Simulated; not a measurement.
Reaction (substitution at a C–Te bond): `N=C([SiH3])[TeH]` + `[SiH3]S` → `N=C([SiH3])S[SiH3]` + H₂Te

Computed with an electronic-structure code on PBE0-D4/def2-TZVP structures; ΔE is electronic, products minus reactants. CCSD(T)/CBS adds triple-zeta CCSD(T) − MP2 to the extrapolated MP2 energy (def2 sets, frozen cores). Functionals use def2-TZVPP. Elements past krypton have def2 core potentials. For Te outer-core shells are correlated without core-valence functions, which leaves a few kJ/mol of doubt a bond. One conformer a species, not always the lowest.

`N=C([SiH3])[TeH]`:

```xyz
9

N     0.913    0.092    1.772
C     0.525    0.329    0.593
Si   -0.707   -0.687   -0.422
Te    1.352    2.058   -0.339
H     0.476   -0.750    2.153
H    -0.047   -1.181   -1.656
H    -1.868    0.160   -0.790
H    -1.142   -1.828    0.428
H     0.498    1.807   -1.740
```

`[SiH3]S`:

Z-matrix (Å, degrees):
```
Si
S 1 2.137
H 1 1.485 2 111.6
H 1 1.485 2 111.6 3 -122.0
H 1 1.482 2 104.8 3 119.0
H 2 1.344 1 94.7 3 60.9
```

`N=C([SiH3])S[SiH3]`:

Cartesian coordinates in Å:
```
N -1.316 0.029 2.181
C -0.694 -0.077 1.084
Si -1.098 1.191 -0.264
S 0.437 -1.439 0.799
Si 1.617 -0.932 -0.919
H -1.071 -0.698 2.858
H -1.812 0.504 -1.370
H 0.172 1.751 -0.799
H -1.929 2.259 0.332
H 2.432 -2.153 -1.128
H 2.495 0.236 -0.667
H 0.767 -0.671 -2.108
```

H₂Te:

Z-matrix (Å, degrees):
```
Te
H 1 1.656
H 1 1.656 2 90.4
```

(1) Is it downhill or uphill in electronic energy at CCSD(T)/CBS, and by how much? (An estimate is asked.)

(2) What do these levels give: ωB97M-V, MP2/def2-TZVPP, SCS-MP2/def2-TZVPP, CCSD/def2-TZVPP, CCSD(T)/def2-TZVPP, HF/def2-QZVPP? (Best estimate.)

Largest T1 diagnostic among the species: 0.014.

## Answers

(1) The program gave: Uphill: ΔE = +10.7 kJ/mol.

(2) The calculation gave: ωB97M-V 4.1, MP2/def2-TZVPP 10.9, SCS-MP2/def2-TZVPP 11.3, CCSD/def2-TZVPP 9.0, CCSD(T)/def2-TZVPP 7.7, HF/def2-QZVPP 10.9 kJ/mol.

The D4 term adds −5.0 kJ/mol with B3LYP and −3.0 kJ/mol with PBE0; it sums over pairs of atoms, weighted by their polarisabilities, and B3LYP, whose exchange is more repulsive, gets the larger term.

B3LYP here is the variant with VWN-RPA as its local correlation; programs differ in this.

Wall-clock times of runs on species here (3 to 12 atoms): PBE0-D4/def2-TZVPP single point (4 runs), 0.25 to 4.7 s each on 2 to 4 threads; B97M-V/def2-TZVPP single point (2 runs), 0.9 to 4.8 s each on 2 threads; wB97M-V/def2-TZVPP single point (4 runs), 0.95 to 17 s each on 2 to 4 threads; PBE0-D4/def2-TZVP vibrational analysis (2 runs), 1.5 to 28 s each on 2 threads; PBE0-D4/def2-TZVP relaxation (4 runs), 1.4 to 54 s each on 2 to 4 threads; CCSD(T)/def2-TZVPP single point (4 runs), 0.75 s to 4.1 min each on 2 to 4 threads. The processor was Arm Neoverse V1 (where recorded). Some hosts were shared, so the times are rough. The program was a development build.
